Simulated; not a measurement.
Consider the cleavage of the Ge–Al bond: `[CH3][AlH][GeH2][CH3]` + `OC=S` → `[CH3][GeH2][O]C=S` + `[CH3][AlH2]`.

Computed with an electronic-structure code on PBE0-D4/def2-TZVP structures; ΔE is electronic, products minus reactants. CCSD(T)/CBS is the MP2 limit (def2-TZVPP, def2-QZVPP) plus CCSD(T) − MP2 in def2-TZVPP, frozen cores. This one scheme is used for every species. For Ge outer-core shells are correlated without core-valence functions, which leaves a few kJ/mol of doubt a bond. Scalar relativity is left out up to krypton. One conformer a species, not always the lowest.

`[CH3][AlH][GeH2][CH3]`:

Z-matrix (Å, degrees):
```
C
Al 1 1.955
H 1 1.092 2 113.3
H 1 1.096 2 110.6 3 121.5
H 1 1.096 2 110.5 3 -121.4
Ge 2 2.484 1 119.9 3 -179.2
H 2 1.593 1 120.7 3 0.8
C 6 1.969 2 114.3 1 -0.8
H 6 1.549 2 110.8 1 121.2
H 6 1.549 2 110.9 1 -122.8
H 8 1.091 6 110.3 2 -60.0
H 8 1.091 6 110.4 2 179.9
H 8 1.091 6 110.3 2 59.7
```

`OC=S`:

Cartesian coordinates in Å:
```
O -0.679 -0.573 -0.475
C 0.244 0.251 0.019
S 1.029 1.343 -0.858
H -1.020 -1.143 0.225
H 0.427 0.122 1.090
```

`[CH3][GeH2][O]C=S`:

Z-matrix (Å, degrees):
```
C
Ge 1 1.932
H 1 1.091 2 110.2
H 1 1.090 2 110.0 3 120.3
H 1 1.090 2 109.6 3 -119.8
O 2 1.826 1 104.7 3 176.5
H 2 1.534 1 113.9 3 62.4
H 2 1.539 1 114.6 3 -68.1
C 6 1.315 2 123.2 1 130.9
S 9 1.615 6 124.6 2 179.4
H 9 1.098 6 114.6 2 -0.9
```

`[CH3][AlH2]`:

```xyz
7

C     0.885   -0.022    0.133
Al   -1.038    0.025   -0.189
H     1.406    0.830   -0.310
H     1.077    0.017    1.212
H     1.348   -0.942   -0.233
H    -1.793    1.411   -0.383
H    -1.885   -1.320   -0.230
```

```tsv
species	MP2/def2-QZVPP energy (Eh)
`[CH3][AlH][GeH2][CH3]`	-2399.35024
`OC=S`	-512.09305
`[CH3][GeH2][O]C=S`	-2628.44966
`[CH3][AlH2]`	-283.00176
```

Task: Work out ΔE.

Result: ΔE = (-2628.44966) + (-283.00176) − (-2399.35024) − (-512.09305) = -0.00813 Eh = -21.3 kJ/mol. CCSD(T)/CBS gives -14.0 kJ/mol.

Largest T1 diagnostic among the species: 0.018.

In def2-TZVPP, CCSD(T) changes the Hartree–Fock value by +18.8 kJ/mol (the triples alone add +0.6 kJ/mol) and MP2 changes it by +13.4 kJ/mol. From PBE to PBE0 (25 % exact exchange), in def2-TZVPP and without D4, ΔE moves by −3.1 kJ/mol.

Wall-clock times of runs on species here (5 to 13 atoms): PBE0-D4/def2-TZVPP single point (4 runs), 1.2 to 3.9 s each on 2 to 4 threads; PBE0-D4/def2-TZVP relaxation (4 runs), 4.3 to 89 s each on 2 to 4 threads; PBE0-D4/def2-TZVP vibrational analysis (2 runs), 22 to 36 s each on 2 threads; MP2/def2-QZVPP single point (2 runs), 26 to 33 s each on 4 threads; CCSD(T)/def2-TZVPP single point (4 runs), 5 s to 4.4 min each on 2 to 4 threads; CCSD(T)/def2-QZVPP single point (2 runs), 38 s to 6.2 min each on 2 threads. They ran on various Arm Neoverse and Intel Xeon processors (where recorded). Some hosts were shared, and the program was a development build.
